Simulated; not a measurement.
Ideal-gas functions of BrH₃OSiSn, SMILES `[SiH3][O][Sn][Br]` at 298.15 K and 1 bar, from a frequency run at PBE0-D4/def2-TZVP.

Molar mass 245.72 g/mol, point group Cs (symmetry number 1), electronic degeneracy 1, moments of inertia 279.049, 404.806, 677.957 u Å². Harmonic wavenumbers (cm⁻¹, unscaled): 57, 75, 89, 169, 237, 442, 724, 726, 949, 956, 956, 989, 2216, 2216, 2221.

Use S(trans) = R[1.5 ln M + 2.5 ln T − 1.1517]; rotational temperatures θ = 24.2544 K / I; S(rot) = R[ln(√π/σ · √(T³/θAθBθC)) + 1.5]; for each mode x = 1.438777 ν̃/T, S = R[x/(eˣ − 1) − ln(1 − e⁻ˣ)] and H = RT x/(eˣ − 1); 1 cm⁻¹ = 0.0119627 kJ/mol; R = 8.31446 J/(mol·K).

Problem. By hand: the entropy, in J/(mol·K).

Solution. Translation 177.5. Rotation: θ = 0.0869, 0.0599, 0.0358 K, giving 124.0. Vibration, mode by mode: 19.07, 16.81, 15.41, 10.24, 7.64, 3.43, 1.17, 1.16, 0.48, 0.47, 0.47, 0.41, 0.00, 0.00, 0.00, in all 76.7. Electronic 0.0. Sum 378.2 J/(mol·K).

Problem. By hand: H − E and G − E in kJ/mol, counted from the electronic energy.

Solution. Zero-point energy ½ × 13022 × 0.0119627 = 77.9; thermal vibration 10.8; translation, rotation and pV give 4 RT = 9.9. H − E = 98.6 kJ/mol, and G − E = 98.6 − 298.15 × 378.2/1000 = -14.2 kJ/mol.

Vibration gives 20 % of the entropy, 51.3 J/(mol·K) of it from the modes under 150 cm⁻¹: soft modes count most, and the harmonic formula is weakest for them. The sum counts one conformer and one mirror image; others add a mixing term.

Wall-clock times of runs on this molecule (7 atoms): PBE0-D4/def2-TZVP relaxation, 1.7 min; PBE0-D4/def2-TZVP vibrational analysis, 2 min. They ran on 4 threads of Arm Neoverse V1. The hosts were shared, so the times are rough. The program was a development build.
